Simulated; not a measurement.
Reactions of `FB(F)C[SiH3]`.

Computed with an electronic-structure code on PBE0-D4/def2-TZVP structures; ΔE is electronic, products minus reactants. CBS: MP2 limit from def2 TZ/QZ plus the TZ coupled-cluster correction, frozen cores. This one scheme is used for every species. DFT in def2-TZVPP. def2 core potentials past Kr. For Ge, Sb outer-core shells are correlated without core-valence functions, which leaves a few kJ/mol of doubt a bond. Scalar relativity is left out up to krypton. One conformer a species, not always the lowest.

```tsv
reaction	CCSD(T)/CBS(def2) (kJ/mol)
`FB(F)C[SiH3]` + `C=C=O` → `O=C=C[SiH3]` + `CB(F)F`	-27
`FB(F)C[SiH3]` + CH₃OH → `OB(F)F` + `CC[SiH3]`	-155
`FB(F)C[SiH3]` + stibine → `[SiH3][SbH2]` + `CB(F)F`	-33
`FB(F)C[SiH3]` + `[F][GeH]([F])[F]` → `[F][Ge]([F])([F])[SiH3]` + `CB(F)F`	?
`FB(F)C[SiH3]` + `COCS` → `COCS[SiH3]` + `CB(F)F`	?
`FB(F)C[SiH3]` + `C=O` → `O=CCB(F)F` + SiH₄	20
```

Problem. Fill in the missing values. (An estimate is asked.)

Solution. The program gave: `FB(F)C[SiH3]` + `[F][GeH]([F])[F]` → `[F][Ge]([F])([F])[SiH3]` + `CB(F)F`: -21.7 kJ/mol; `FB(F)C[SiH3]` + `COCS` → `COCS[SiH3]` + `CB(F)F`: -53.2 kJ/mol.

Largest T1 diagnostic: 0.016, for `C=C=O`.

Wall-clock times of runs on species here (4 to 13 atoms): PBE0-D4/def2-TZVPP single point (16 runs), 0.35 to 3.5 s each; PBE0-D4/def2-TZVP vibrational analysis (12 runs), 3.5 s to 1.8 min each. They ran on 2 to 4 threads of various AMD EPYC, Arm Neoverse and Intel Xeon processors (where recorded). Some hosts were shared, so the times are rough. The program was a development build.
